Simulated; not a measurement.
Results of a calculation; reference values are marked as such.
All-electron atom: Re III in [Xe] 4f14 5d3 6p2 (not the ground configuration). Level of theory: scalar-relativistic Kohn-Sham, PBE, spin-polarised, spherical densities, finite nucleus; open shells are filled with parallel spins first (spin-orbit coupling, left out, can overturn this in heavy ions); Fermi nuclear charge, rms radius 5.3698 fm (a radial shooting solver on a logarithmic mesh with Libxc functionals).

Local quantities along the radius. ELF = 1/(1 + alpha^2) is the electron localisation function; alpha = (tau - tau_W)/tau_unif compares the Pauli kinetic energy density with that of the uniform gas (summed over spins). tau is taken from the large components.

| r (bohr) | ELF | alpha |
|---|---|---|
| 0.0007817 | 1.000 | 0.02241 |
| 0.001059 | 0.999 | 0.02348 |
| 0.001436 | 0.999 | 0.02539 |
| 0.001946 | 0.999 | 0.02855 |
| 0.002637 | 0.999 | 0.03376 |
| 0.003574 | 0.998 | 0.04256 |
| 0.004844 | 0.997 | 0.05823 |
| 0.006564 | 0.992 | 0.08838 |
| 0.008897 | 0.977 | 0.1525 |
| 0.01206 | 0.916 | 0.3033 |
| 0.01634 | 0.694 | 0.6635 |
| 0.02215 | 0.387 | 1.259 |
| 0.03001 | 0.364 | 1.322 |
| 0.04068 | 0.611 | 0.7972 |
| 0.05513 | 0.742 | 0.5889 |
| 0.07471 | 0.561 | 0.8852 |
| 0.1021 | 0.346 | 1.374 |
| 0.1383 | 0.611 | 0.7979 |
| 0.1875 | 0.697 | 0.6587 |
| 0.2541 | 0.305 | 1.511 |
| 0.3444 | 0.495 | 1.010 |
| 0.4667 | 0.712 | 0.6354 |
| 0.6325 | 0.483 | 1.035 |
| 0.8572 | 0.366 | 1.317 |
| 1.162 | 0.605 | 0.8077 |
| 1.574 | 0.462 | 1.079 |
| 2.134 | 0.224 | 1.859 |
| 2.892 | 0.422 | 1.171 |
| 3.919 | 0.493 | 1.013 |
| 5.312 | 0.173 | 2.188 |
| 7.199 | 0.007 | 12.26 |

On this mesh the ELF has minima near r = 0.026, 0.10, 0.30, 0.74, 2.1 bohr, which separate the shells, and maxima near 0.055 (0.74), 0.16 (0.71), 0.47 (0.71), 1.2 (0.61), 3.4 (0.51).

Self-consistent cycle (total energy in hartree, residual of the potential): 1: -16668.69595, 2e+01; 2: -16684.71502, 7e+00; 3: -16687.87459, 1e+00; 4: -16687.75945, 1e+00; 5: -16687.87961, 2e-01; 6: -16687.88907, 7e-02; 7: -16687.88963, 4e-02; 8: -16687.88987, 3e-03; 9: -16687.88987, 4e-04; 10: -16687.88987, 2e-04; 11: -16687.88987, 1e-06; 12: -16687.88987, 2e-06; 13: -16687.88987, 7e-08; 14: -16687.88987, 4e-08; 15: -16687.88987, 2e-08; 16: -16687.88987, 5e-09.

Timing: the calculation behind this took 0.31 s on one thread (processor not recorded).
